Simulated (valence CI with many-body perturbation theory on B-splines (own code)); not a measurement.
**Hyperfine factors and g values of Bh44+**

Calculated by valence CI with perturbative core correlation (CI+MBPT): three valence electrons over a frozen Dirac-Fock core [Kr] 4d10 4f14, a basis of 11 s, 11 p, 9 d, 7 f, 5 g, 2 h, 1 i functions for each j, with the one-electron correlation potential Σ1, the two-electron term Σ2, the three-electron term Σ3, Breit, model QED; selected CI, second order for the rest (own B-spline code, finite nucleus).

No measured spectrum was set against this ion. As an estimate, large intervals hold to a few tenths of a per cent, small ones and those within an open d or f shell to about a per cent. The list stops below the first excitations out of the core. The start configuration was taken from a lighter ion of the sequence.

A/g_I is the dipole constant over the nuclear g factor μ/I (μ in nuclear magnetons, uniformly magnetised nucleus), B/Q the quadrupole constant per barn. Both hold the static response of the core; the bare values leave it out. Large factors of s and p1/2 electrons are usually good to 5 to 10 %; those of open d and f shells near neutrality can be off by tens of per cent, and small factors of p3/2, d and f electrons come from cancelling terms and can be off by a factor of two or in sign, in half-filled shells by more. B is blank for J = 1/2, where it vanishes, and for nearly pure S terms. Energies count from the lowest level.

Levels are named by their leading jj configuration (3d3/2^4 stands for four electrons in 3d with j = 3/2), which in mixed levels can hold well under half, so a name can repeat and another be missing. Letters in brackets count levels of one name in rising energy.

| Level | E (cm⁻¹) | g | A/g_I (MHz) | A/g_I bare | B/Q (MHz/b) | B/Q bare |
| --- | --- | --- | --- | --- | --- | --- |
| (5s^2 5p1/2) J=1/2 | 0 | 0.659 | 1680000 | 1620000 |  |  |
| (5s 5p1/2^2) J=1/2 | 817210 | 2.073 | 4260000 | 4110000 |  |  |
| (5s^2 5p3/2) J=3/2 | 1618200 | 1.330 | 65700 | 60800 | 163000 | 156000 |
| (5s 5p1/2 5p3/2) J=3/2 [a] | 2343000 | 1.631 | 815000 | 783000 | 135000 | 129000 |
| (5s 5p1/2 5p3/2) J=5/2 | 2401000 | 1.339 | 1230000 | 1180000 | 135000 | 129000 |
| (5s 5p1/2 5p3/2) J=3/2 [b] | 2471500 | 1.020 | 104000 | 97500 | 86400 | 82800 |
| (5s 5p1/2 5p3/2) J=1/2 | 2476800 | 1.292 | -1840000 | -1780000 |  |  |

The run behind this needed 46 s on one thread of AMD EPYC 9B45 (Zen 5). The host was shared with other jobs.
